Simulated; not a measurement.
The numbers below are computed, except where a source is named.
Task: Isoelectronic series with 77 electrons, all held in the configuration [Xe] 4f14 5d7 6s2, which need not be the ground one along the series. Level of theory: scalar-relativistic Kohn-Sham, LDA (Slater exchange, Perdew-Wang correlation), spin-polarised, spherical densities, point nucleus; open shells are filled with parallel spins first (spin-orbit coupling, left out, can overturn this in heavy ions) (a radial shooting solver on a logarithmic mesh with Libxc functionals). Total energies (hartree) and orbital eigenvalues (eV):

ion    E (hartree)    6s down    5d down      6s up      5d up
Ir     -17817.5407    -6.1270    -6.4411    -6.9567    -8.0579
At8+   -22837.3056  -114.2721  -150.3677  -115.5883  -152.9598
Np16+  -28672.5982  -293.2862  -383.9366  -295.0075  -387.2740
Mt32+  -43229.9389  -855.8450  -1082.437  -858.4825  -1087.129
Ts40+  -52363.1252  -1253.427  -1543.852  -1256.651  -1549.206

Estimate the row of Md24+.

Result: E (hartree) -35419.7687; 6s down -539.0686; 5d down -695.5070; 6s up -541.2191; 5d up -699.5321.

Cost: 6 timed runs behind this needed 0.42 to 0.43 s of wall time each (median 0.42 s), on one thread (processor not recorded).
